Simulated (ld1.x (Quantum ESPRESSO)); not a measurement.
Scattering properties, ultrasoft potential for Ac

* Element: Ac (Z = 89)
* Generator: ld1.x (Quantum ESPRESSO) 7.5
* Type: ultrasoft
* Functional: PBE
* Relativity: fully relativistic
* Frozen core: [Xe] 4f14 5d10
* Valence charge: 11
* Reference configuration: 6s2 6p6 6d2 7s1 7p0
* Partial waves: 6s (bound): rcut 2.05, rcutus 2.35 bohr; 7s (bound): rcut 2.05, rcutus 2.35 bohr; 6p (bound): rcut 2.55, rcutus 2.90 bohr; 7p (bound, empty): rcut 2.55, rcutus 2.90 bohr; 6d (bound): rcut 3.10, rcutus 4.10 bohr; 6d channel at 1.35 Ry: rcut 3.10, rcutus 4.10 bohr; 5f channel at 0.35 Ry: rcut 3.05, rcutus 4.15 bohr; 5f channel at 2.7 Ry: rcut 3.05, rcutus 4.15 bohr
* Local potential: all-electron potential smoothed inside 3.70 bohr (lloc = -1)
* Core correction: Bessel-smoothed model core inside 1.55 bohr
* Augmentation charge: built from norm-conserving waves at rcut, not smoothed further

Open shells are filled in proportion to 2j + 1 (rel_dist='average').

The phase is arctan(r·u′/u) with u = r·R(r), unwrapped; energies in Ry, scanned from -5 to 5 Ry. A pole is an energy at which the radial function vanishes at the test radius. The pseudo phase is shifted by a multiple of π to meet the all-electron one at the reference energy, and phase errors are pseudo minus all-electron; the curves can meet again beyond the range given. Levels narrower than the energy grid can be missing from the lists of poles. n/a: not evaluated, since a narrow level or a reset projector energy made the automatic matching unsafe.

Question: For each channel, where are the poles, and over which energies does the pseudopotential scatter like the atom?

Answer:

```json
{"channel": "s", "radius (bohr)": "4.50", "reference energy (Ry)": "-0.27", "poles, all-electron": "0.35, 3.47", "poles, pseudo": "0.53, 1.37, 4.96", "unbroken range about the reference energy with phases within 0.05 rad": "n/a", "phase error 1 Ry above the reference energy (rad)": "n/a"}
{"channel": "p1/2", "radius (bohr)": "4.50", "reference energy (Ry)": "-0.10", "poles, all-electron": "-1.78, 0.88, 4.16", "poles, pseudo": "-1.82, 1.52", "unbroken range about the reference energy with phases within 0.05 rad": "not even at the reference energy", "phase error 1 Ry above the reference energy (rad)": "+0.131"}
{"channel": "p3/2", "radius (bohr)": "4.50", "reference energy (Ry)": "-0.07", "poles, all-electron": "-1.28, 1.21, 4.68", "poles, pseudo": "-1.31, -0.72, 1.87", "unbroken range about the reference energy with phases within 0.05 rad": "not even at the reference energy", "phase error 1 Ry above the reference energy (rad)": "+0.151"}
{"channel": "d3/2", "radius (bohr)": "4.50", "reference energy (Ry)": "-0.15", "poles, all-electron": "0.08, 2.38", "poles, pseudo": "0.07, 1.54, 3.08", "unbroken range about the reference energy with phases within 0.05 rad": "not even at the reference energy", "phase error 1 Ry above the reference energy (rad)": "+0.205"}
{"channel": "d5/2", "radius (bohr)": "4.50", "reference energy (Ry)": "-0.13", "poles, all-electron": "0.14, 2.48", "poles, pseudo": "0.12, 1.44, 3.02", "unbroken range about the reference energy with phases within 0.05 rad": "not even at the reference energy", "phase error 1 Ry above the reference energy (rad)": "+0.118"}
{"channel": "f5/2", "radius (bohr)": "4.50", "reference energy (Ry)": "0.35", "poles, all-electron": "0.09, 1.73, 4.52", "poles, pseudo": "0.37, 2.15", "unbroken range about the reference energy with phases within 0.05 rad": "not even at the reference energy", "phase error 1 Ry above the reference energy (rad)": "+1.834"}
{"channel": "f7/2", "radius (bohr)": "4.50", "reference energy (Ry)": "0.35", "poles, all-electron": "0.13, 1.75, 4.56", "poles, pseudo": "4.34", "unbroken range about the reference energy with phases within 0.05 rad": "0.3 to 0.4", "phase error 1 Ry above the reference energy (rad)": "+1.324"}
```

A Bessel basis up to 400 Ry misses an occupied level by 0.32 Ry, so cutoffs and ghosts were not judged. The potential misses its own reference levels by up to 0.7 eV.

Phases in the d5/2 channel:

```tsv
E (Ry)	all-electron	pseudo
-5.00	1.470	1.471
-4.48	1.465	1.466
-3.96	1.458	1.459
-3.44	1.449	1.450
-2.92	1.438	1.440
-2.40	1.424	1.426
-1.88	1.403	1.406
-1.36	1.369	1.373
-0.84	1.298	1.301
-0.32	0.867	0.802
0.20	-1.619	-1.622
0.72	-1.933	-1.879
1.24	-3.844	-3.419
1.76	-4.555	-7.590
2.28	-4.683	-7.769
2.80	-4.756	-7.835
3.32	-4.838	-7.875
3.84	-5.059	-7.908
4.36	-7.210	-7.941
4.88	-7.696	-7.983
```

Timing: the run behind this took 2.7 s of wall time on one thread (processor not recorded).
